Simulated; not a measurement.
Values are calculated unless marked as measured or tabulated.
Mt31+, 78 electrons, occupied as [Kr] 4d10 4f14 5s2 5p(1/2: 2, 3/2: 3) 5d10 5f(5/2: 1, 7/2: 0) (not the ground configuration).

Code: a radial shooting solver on a logarithmic mesh with Libxc functionals. Model: Dirac Kohn-Sham, relativistic LDA (MacDonald-Vosko exchange, VWN5 correlation), spin-unpolarised, spherical densities, finite nucleus; Fermi nuclear charge, rms radius 6.02 fm (estimated from 0.836 A^(1/3) + 0.57 fm).

Energy parts (Ry):
total: -86772.5541
kinetic: 119727.7792
electron-nucleus: -231438.1840
Hartree: 25879.7337
exchange-correlation: -941.8829

Orbitals (lengths in bohr, moments of r in powers of bohr; <r^-3> diverges for s and p1/2; r(max) is where P^2 peaks):
| orbital | occ. | eigenvalue (Ry) | r(max) | <r^-3> | small-component weight |
|---|---|---|---|---|---|
| 1s1/2 | 2 | -13017.22 | 0.005724 | - | 1.90e-01 |
| 2s1/2 | 2 | -2663.625 | 0.03675 | - | 4.67e-02 |
| 2p1/2 | 2 | -2593.161 | 0.02446 | - | 4.71e-02 |
| 2p3/2 | 4 | -1923.115 | 0.03586 | 65830 | 3.64e-02 |
| 3s1/2 | 2 | -757.0611 | 0.1052 | - | 1.64e-02 |
| 3p1/2 | 2 | -723.1850 | 0.09597 | - | 1.64e-02 |
| 3p3/2 | 4 | -561.7494 | 0.1181 | 17690 | 1.33e-02 |
| 3d3/2 | 4 | -509.0539 | 0.08939 | 3209 | 1.32e-02 |
| 3d5/2 | 6 | -480.2622 | 0.09491 | 2193 | 1.25e-02 |
| 4s1/2 | 2 | -258.4682 | 0.2323 | - | 6.39e-03 |
| 4p1/2 | 2 | -242.1056 | 0.2266 | - | 6.32e-03 |
| 4p3/2 | 4 | -196.0748 | 0.2671 | 5182 | 5.08e-03 |
| 4d3/2 | 4 | -170.6053 | 0.2527 | 918.7 | 4.87e-03 |
| 4d5/2 | 6 | -162.8408 | 0.2633 | 606.6 | 4.61e-03 |
| 4f5/2 | 6 | -129.3725 | 0.2149 | 165.3 | 4.28e-03 |
| 4f7/2 | 8 | -127.0745 | 0.2194 | 150.7 | 4.17e-03 |
| 5s1/2 | 2 | -109.8743 | 0.4585 | - | 2.54e-03 |
| 5p1/2 | 2 | -102.4995 | 0.4623 | - | 2.45e-03 |
| 5p3/2 | 3 | -88.19910 | 0.5325 | 1652 | 2.02e-03 |
| 5d3/2 | 4 | -77.07933 | 0.5445 | 278.5 | 1.85e-03 |
| 5d5/2 | 6 | -74.75087 | 0.5629 | 184.3 | 1.77e-03 |
| 5f5/2 | 1 | -61.05641 | 0.5791 | 44.90 | 1.50e-03 |
| 5f7/2 | 0 | -60.43698 | 0.5872 | 41.06 | 1.48e-03 |

The highest occupied level is 5f5/2 at -830.71 eV. Summed over all electrons, <r^2> = 8.901 bohr^2, which gives a Langevin (diamagnetic) susceptibility term of -7.05 x 10^-6 cm^3/mol. The density falls to 0.001 e/bohr^3 at r = 1.42 bohr.

Timing: the run behind this took 0.12 s of wall time on one thread (processor not recorded).
